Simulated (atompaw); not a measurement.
Cutoff test, Si, PAW (atompaw)

Si (Z = 14), PAW, made with atompaw 4.2.0.5 (PBEsol, non-relativistic). Core [Ne], reference 3s2 3p1 (charge +1). Waves: 3s (bound): rc 1.80 bohr; 3s channel at -1.05 Ry: rc 1.80 bohr; 3p (bound): rc 1.80 bohr; 3p channel at 0.25 Ry: rc 1.80 bohr; 3d channel at 0.1 Ry: rc 1.80 bohr; 3d channel at 2.55 Ry: rc 1.80 bohr. Local part: bessel scheme, radius 1.70 bohr. Core correction: smooth core density matched at 1.65 bohr. Augmentation charge: besselshape compensation charge, radius 1.60 bohr; PAW radius 1.80 bohr; waves and projectors: custom rrkj gramschmidtortho.

The pseudo-atom Hamiltonian at the reference potential is diagonalised in spherical Bessel functions j_l(qr) that vanish at 20 bohr, with q² up to the cutoff. All-electron valence levels (Ry): 3s -1.3919, 3p -0.8554.

**Question.** How do the lowest levels (Ry) of each channel move with the cutoff, and are there ghosts?

**Answer.**

| cutoff (Ry) | s #1 | p #1 | p #2 | d #1 | f #1 | Σ f·Δε (mRy) |
| --- | --- | --- | --- | --- | --- | --- |
| 8 | -1.3888 | -0.8541 | -0.2109 | -0.2469 | -0.0531 | 7.6 |
| 10 | -1.3909 | -0.8550 | -0.2111 | -0.2513 | -0.0531 | 2.4 |
| 12 | -1.3916 | -0.8552 | -0.2111 | -0.2549 | -0.0531 | 0.8 |
| 15 | -1.3917 | -0.8552 | -0.2111 | -0.2576 | -0.0531 | 0.6 |
| 18 | -1.3918 | -0.8553 | -0.2111 | -0.2600 | -0.0531 | 0.5 |
| 400 | -1.3919 | -0.8554 | -0.2111 | -0.2615 | -0.0531 | 0.0 |

Result: no extra level below or beside the all-electron valence levels (s, p, d, f tested); 10 mRy is reached at 8 Ry and 1 mRy at 12 Ry.

Run time: the atompaw run behind this took 0.3 s of wall time on one thread (processor not recorded).
